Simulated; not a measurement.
The hassium ion Hs2+, configuration [Rn] 5f14 6d5 7s0.75 7p0.25 (fractional occupations, a model configuration). Calculated with a radial shooting solver on a logarithmic mesh with Libxc functionals: Dirac Kohn-Sham, BP86, spin-unpolarised, spherical densities, finite nucleus; open shells are shared between the two j in proportion to 2j + 1; Fermi nuclear charge, rms radius 5.97 fm (estimated from 0.836 A^(1/3) + 0.57 fm).

Radial electron density D(r) = 4 pi r^2 rho(r):

```
   r/bohr * D(r) (the largest magnitude, 219, reaches the edge; | marks zero)
 0.001419 |                    *
 0.001665 |                       *
 0.001954 |                           *
 0.002293 |                               *
 0.002691 |                                  *
 0.003158 |                                      *
 0.003706 |                                         *
 0.004349 |                                            *
 0.005104 |                                              *
 0.005989 |                                               *
 0.007029 |                                              *
 0.008248 |                                             *
 0.009679 |                                           *
  0.01136 |                                         *
  0.01333 |                                       *
  0.01564 |                                        *
  0.01836 |                                          *
  0.02154 |                                             *
  0.02528 |                                                  *
  0.02967 |                                                     *
  0.03481 |                                                     *
  0.04085 |                                                   *
  0.04794 |                                               *
  0.05626 |                                            *
  0.06602 |                                              *
  0.07748 |                                                  *
  0.09092 |                                                      *
   0.1067 |                                                    *
   0.1252 |                                             *
   0.1469 |                                      *
   0.1724 |                                     *
   0.2023 |                                        *
   0.2375 |                                         *
   0.2787 |                                  *
    0.327 |                        *
   0.3837 |                 *
   0.4503 |                *
   0.5285 |                *
   0.6202 |              *
   0.7278 |           *
    0.854 |        *
    1.002 |      *
    1.176 |    *
     1.38 |  *
     1.62 | *
    1.901 |*
     2.23 |*
    2.618 *
    3.072 *
    3.605 *
     4.23 *
    4.964 *
    5.825 *
    6.836 *
    8.022 *
```

D(r) has 5 maxima, at r = 0.00618, 0.0327, 0.0939, 0.225, 0.516 bohr, and minima at 0.0142, 0.0576, 0.163, 0.447 bohr, inside which lie 2.20, 10.63, 30.36, 63.65 electrons.

Timing: the run behind this took 0.19 s on one thread (processor not recorded).
